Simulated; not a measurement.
Cn I, 112 electrons, occupied as [Rn] 5f14 6d9 7s2 7p1 (a chosen configuration; the ground configuration is not known). Calculated with a radial shooting solver on a logarithmic mesh with Libxc functionals: scalar-relativistic Kohn-Sham, PBE, spin-unpolarised, spherical densities, point nucleus.

Local quantities along the radius. ELF = 1/(1 + alpha^2) is the electron localisation function; alpha = (tau - tau_W)/tau_unif compares the Pauli kinetic energy density with that of the uniform gas; s = |grad rho|/(2 (3 pi^2)^(1/3) rho^(4/3)) is the reduced gradient. tau is taken from the large components.

r (bohr)	ELF	alpha	s
0.0004473	1.000	0.009053	1.474
0.000621	1.000	0.01146	1.233
0.000862	1.000	0.01493	1.051
0.001206	1.000	0.02041	0.9155
0.001675	0.999	0.02924	0.8248
0.002325	0.998	0.04504	0.7708
0.003227	0.994	0.07632	0.7509
0.00448	0.979	0.1458	0.7628
0.006219	0.909	0.3168	0.7950
0.008702	0.642	0.7471	0.7928
0.01208	0.354	1.350	0.6238
0.01677	0.407	1.208	0.3504
0.02328	0.678	0.6897	0.2941
0.03232	0.746	0.5839	0.4067
0.04486	0.483	1.034	0.4757
0.06277	0.390	1.251	0.2384
0.08714	0.679	0.6877	0.2503
0.121	0.517	0.9667	0.4181
0.1679	0.403	1.218	0.1856
0.2331	0.702	0.6510	0.2968
0.3236	0.382	1.273	0.5108
0.4528	0.523	0.9552	0.1978
0.6286	0.600	0.8170	0.3967
0.8727	0.440	1.129	0.4772
1.211	0.534	0.9344	0.5082
1.682	0.506	0.9879	0.6591
2.353	0.436	1.138	0.9412
3.267	0.254	1.715	1.471
4.535	0.087	3.231	2.036
6.295	0.057	4.063	2.930
8.739	0.017	7.494	5.981
12.13	0.001	30.89	17.25

On this mesh the ELF has minima near r = 0.014, 0.053, 0.14, 0.38, 0.87 bohr, which separate the shells, and maxima near 0.028 (0.75), 0.087 (0.68), 0.23 (0.70), 0.53 (0.65), 1.4 (0.54).

The calculation behind this took 0.26 s (wall time) on one thread (processor not recorded).
